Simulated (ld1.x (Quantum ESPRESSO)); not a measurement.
## Building the PAW potential for Xe (BP86, scalar-relativistic).

xenon, PAW, made with ld1.x (Quantum ESPRESSO) 7.5 (BP86, scalar-relativistic). Core [Kr], reference 4d10 5s2 5p5 (charge +1). Waves: 5s (bound): rcut 1.05, rcutus 1.35 bohr; 5s channel at -0.3 Ry: rcut 1.05, rcutus 1.35 bohr; 5p (bound): rcut 1.40, rcutus 1.75 bohr; 5p channel at 2.5 Ry: rcut 1.40, rcutus 1.75 bohr; 4d (bound): rcut 0.90, rcutus 1.25 bohr; 4d channel at -2 Ry: rcut 0.90, rcutus 1.25 bohr; 4f channel at 0.35 Ry: rcut 1.25, rcutus 1.35 bohr; 4f channel at 1.25 Ry: rcut 1.25, rcutus 1.35 bohr. Local part: all-electron potential smoothed inside 1.15 bohr (lloc = -1). Core correction: Bessel-smoothed model core inside 0.75 bohr. Augmentation charge: BESSEL, radius 0.95 bohr.

Does this generation succeed?

No. ld1.x (Quantum ESPRESSO) 7.5 stopped with "run_pseudo: Errors in PS-KS equation": the pseudo-atom solver did not find the valence states with the expected number of nodes, which is the usual sign of a ghost state. Before that it printed "Warning: n=1, l=0 expected 0 nodes, found 1".

Cost: the run behind this lasted 1.3 s of wall time on one thread (processor not recorded).
